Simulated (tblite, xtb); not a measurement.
C2H2N3, charge -1, singlet, geometry from GFN2-xTB (a state made from the parent by changing its charge). Base run: GFN1-xTB run with xtb.

Input for xtb:
```
$ xtb mol.xyz --gfn 1 --chrg -1 --json

# file mol.xyz
7

C      1.03122527     0.26943619    -0.15666116
N      0.07689921     1.17287628     0.12394473
C     -0.98983936     0.36178684     0.22336621
N     -0.72726811    -0.91718413     0.02493251
N      0.60301301    -0.97797007    -0.22520459
H      2.06709405     0.54175000    -0.31383194
H     -1.98391828     0.72685719     0.44789311
```

Programs used: tblite, xtb; a row that names a program was run with it.

Each row names what was changed in the base input (with any setting that the change needs).

| change | ΔE vs base (kJ/mol) | HOMO-LUMO gap (eV) | G_solv (kcal/mol) | SCF cycles |
|---|---|---|---|---|
| base | 0.00 | 5.24 | - | 8 |
| alpb = acetonitrile | [?] | 5.22 | [?] | 8 |
| program = tblite; method = gfn1; option = (--efield, 0,0,0.1) | -0.34 | - | - | - |
| program = tblite; method = gfn1; option = (--guess, eeq) | 0.00 | - | - | - |
| acc = 30 | 0.00 | 5.24 | - | 7 |
| alpb = acetone | -224.8 | 5.22 | -53.96 | 8 |
| etemp = 10000 | -40.9 | 5.23 | - | 9 |
| etemp = 5000 | -0.83 | 5.24 | - | 8 |
| gbsa = toluene | [?] | 5.23 | [?] | 8 |

### Question
Complete the blanks.

### Answer

- alpb = acetonitrile, ΔE vs base (kJ/mol): -247.3
- alpb = acetonitrile, G_solv (kcal/mol): -59.55
- gbsa = toluene, ΔE vs base (kJ/mol): -201.7
- gbsa = toluene, G_solv (kcal/mol): -48.34

ALPB and GBSA are two models with their own fitted parameters for each solvent, which aren't always the measured dielectric constant.
